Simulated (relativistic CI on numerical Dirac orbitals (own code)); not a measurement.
Level scheme of Es41+

These numbers are calculated, not measured: Dirac-Coulomb-Breit CI, KLI orbitals optimised for each configuration, model QED (radiative potential, 1s self-energy scaled to tabulated hydrogen-like ionisation energies), unscaled Slater integrals (own radial code, finite nucleus).

Configuration list (outside the closed core [Ar] 3d10): 4s²4p⁶4d¹⁰4f¹², 4s²4p⁶4d⁹4f¹³, 4s²4p⁶4d¹⁰4f¹¹5s, 4s²4p⁶4d⁸4f¹⁴, 4s²4p⁶4d¹⁰4f¹⁰5s², 4s²4p⁶4d¹⁰4f¹¹5p, 4s²4p⁵4d¹⁰4f¹³, 4s²4p⁶4d¹⁰4f¹⁰5s5p, 4s²4p⁶4d⁹4f¹²5s, 4s4p⁶4d¹⁰4f¹³, 4s²4p⁴4d¹⁰4f¹⁴, 4s²4p⁶4d¹⁰4f¹¹5f, 4s²4p⁶4d⁸4f¹³5s, 4s²4p⁶4d¹⁰4f¹¹6p, 4p⁶4d¹⁰4f¹⁴, 4s4p⁶4d⁹4f¹⁴. Levels of other configurations are missing.

The lowest level is 4s²4p⁶4d¹⁰4f¹² ³H6, with 94 % of that term; Hund's rules for 4s²4p⁶4d¹⁰4f¹² give ³H with J = 6, in agreement.

```csv
No.,Configuration,Term,J,E (cm⁻¹),%,Lifetime (s)
1,4s²4p⁶4d¹⁰4f¹²,³H,6,0,94,
2,4s²4p⁶4d¹⁰4f¹²,³F,4,13878,60,1.49e+04
3,4s²4p⁶4d¹⁰4f¹²,¹D,2,66001,53,7.76e+00
4,4s²4p⁶4d¹⁰4f¹²,³H,5,142718,100,1.34e-05
5,4s²4p⁶4d¹⁰4f¹²,³P,0,150048,63,2.25e-01
6,4s²4p⁶4d¹⁰4f¹²,¹G,4,159875,37,3.18e-05
7,4s²4p⁶4d¹⁰4f¹²,³F,3,164624,100,1.71e-05
8,4s²4p⁶4d¹⁰4f¹²,³P,2,211532,58,2.31e-05
9,4s²4p⁶4d¹⁰4f¹²,¹I,6,225727,94,5.00e-05
10,4s²4p⁶4d¹⁰4f¹²,³P,1,243825,100,2.43e-05
11,4s²4p⁶4d¹⁰4f¹²,³H,4,300085,69,9.25e-06
12,4s²4p⁶4d¹⁰4f¹²,¹D,2,347006,46,8.63e-06
13,4s²4p⁶4d¹⁰4f¹²,¹S,0,459222,63,4.99e-06
14,4f¹¹(4I°)5s,⁵I°,8,2277374,81,
15,4f¹¹(4I°)5s,³I°,7,2297105,57,3.60e-07
16,4f¹¹(2G°)5s,³G°,5,2321377,45,1.74e-07
17,4f¹¹(4F°)5s,³F°,4,2332186,24,1.28e-07
18,4f¹¹(2H°)5s,³H°,6,2336599,50,1.82e-07
19,4f¹¹(2H°)5s,¹H°,5,2348710,27,9.78e-08
20,4f¹¹(2P°)5s,³P°,2,2350564,39,4.91e-08
21,4f¹¹(2D°)5s,³D°,1,2356079,40,3.14e-08
22,4f¹¹(2D°)5s,³D°,3,2396489,60,1.24e-07
23,4f¹¹(2D°)5s,³D°,2,2403354,34,2.37e-07
24,4f¹¹(2F°)5s,³F°,4,2420216,46,2.66e-07
25,4f¹¹(4I°)5s,⁵I°,7,2421880,71,1.01e-06
26,4f¹¹(2F°)5s,³F°,3,2429271,27,8.74e-08
27,4f¹¹(4I°)5s,⁵I°,6,2429640,52,2.37e-06
28,4f¹¹(4F°)5s,⁵F°,5,2460617,37,3.63e-07
29,4f¹¹(2H°)5s,³H°,4,2461834,32,2.88e-07
30,4f¹¹(4G°)5s,⁵G°,6,2469254,41,1.05e-06
```

Energies count from the lowest computed level; ° marks odd parity; lifetimes are radiative, by E1, M1, E2, M2 decay to levels of this space only; some are left blank where a channel outside the calculation adds to the decay or the decay crosses a small, uncertain gap. Percentages are summed over parent terms; the parents shown are those of the largest component, closed shells are left out there.

The mean weight of the leading LS term, summed over parents, in these 30 levels is 57 %, and that of the leading jj configuration (from the same eigenvectors) 97 %, so jj coupling describes them better and the LS labels are nominal.

At this charge energies of transitions that change n are usually good to better than 1 %, and those within a shell (Δn = 0) to a few per cent.

LS names give the leading component of a level, which can be under half, so a name can repeat, a term be missing and a line seem to break the LS rules.

The run behind this took 1.8 s (wall time) on one thread (processor not recorded).
